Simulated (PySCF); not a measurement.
## Dipole response of Ra (radium, neutral)

[Rn] 7s2, closed-shell 1S. Computed with PySCF 2.14 in aug-cc-pwCVTZ-X2C (12s11p9d5f, 125 functions), with scalar relativity by spin-free X2C-1e. Coupled (time-dependent) response in atomic units; α is the mean over directions.

```json
{"method": "PBE0", "mean α (bohr³)": "257.5", "C₆ (like pair)": "5228", "S(−4)": "27140"}
```

S(−4) is the Cauchy moment in α(ω) = α(0) + S(−4) ω² + …

Reference α: 246 ± 4 bohr³ (recommended; Schwerdtfeger and Nagle, table of static dipole polarizabilities (2023 update)).

α(iu) at PBE0:

| u (hartree) | α(iu) (bohr³) |
| --- | --- |
| 0 | 257.5 |
| 0.0500 | 204.6 |
| 0.100 | 129.6 |
| 0.200 | 58.40 |
| 0.300 | 34.59 |
| 0.500 | 18.43 |
| 0.750 | 11.28 |
| 1.00 | 7.826 |
| 1.50 | 4.521 |
| 2.00 | 3.009 |
| 3.00 | 1.664 |
| 5.00 | 0.7495 |

A single London oscillator, α(iu) = α/(1 + u²/ω²), gives C₆ = (3/4) ω α². Matching the computed C₆ needs ω = 4 × 5228 / (3 × 257.5²) = 0.105 hartree.

Spin-orbit coupling, which splits the p, d and f shells strongly at this Z, is absent.
